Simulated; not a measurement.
Species: Eu2+. Configuration: [Xe] 4f5 5f2 (not the ground configuration). Method: scalar-relativistic Kohn-Sham, PBE, spin-polarised, spherical densities, finite nucleus; open shells are filled with parallel spins first (spin-orbit coupling, left out, can overturn this in heavy ions); Fermi nuclear charge, rms radius 5.1115 fm; computed with a radial shooting solver on a logarithmic mesh with Libxc functionals.

Normalised radial functions P(r) = r R(r), r in bohr:

```
   r/bohr * 4d down (the largest magnitude, 1.32, reaches the edge; | marks zero)
 0.001482                             *
 0.002377                             *
  0.00378                             *
  0.00606                             *
 0.009715                             *
  0.01545                             *
  0.02477                             |*
   0.0394                             |  *
  0.06316                             |      *
   0.1013                             |            *
    0.161                             |               *
   0.2582                             |  *
   0.4139        *                    |
   0.6583  *                          |
    1.055                 *           |
    1.679                           * |
    2.691                             *
    4.314                             *
    6.861                             *
       11                             *
```

4d down: eigenvalue -171.27 eV, 1 radial node at r = 0.273 bohr, <r> = 0.648 bohr, 90 % of the charge inside 0.972 bohr.

The calculation behind this took 0.36 s of wall time on one thread (processor not recorded).
